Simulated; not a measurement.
Bk I, configuration [Xe] 4f14 5d10 5f11 6p6 7s2 (not the ground configuration). Method: Dirac Kohn-Sham, revPBE, spin-unpolarised, spherical densities, finite nucleus; open shells fill j = l - 1/2 first; Fermi nuclear charge, rms radius 5.82 fm (estimated from 0.836 A^(1/3) + 0.57 fm); computed with a radial shooting solver on a logarithmic mesh with Libxc functionals.

X-ray form factor f0, the Fourier transform of the density (f0(0) = 97):

| sin(theta)/lambda (1/angstrom) | f0 (electrons) |
|---|---|
| 0.05 | 95.397 |
| 0.1 | 91.599 |
| 0.15 | 87.034 |
| 0.2 | 82.307 |
| 0.25 | 77.633 |
| 0.3 | 73.161 |
| 0.4 | 65.177 |
| 0.5 | 58.533 |
| 0.6 | 52.983 |
| 0.8 | 44.277 |
| 1 | 37.841 |
| 1.25 | 31.684 |
| 1.5 | 26.683 |
| 2 | 19.321 |

Run time: the calculation behind this took 0.27 s (wall time) on one thread of Arm Neoverse N1. The host was shared, so the time is rough.
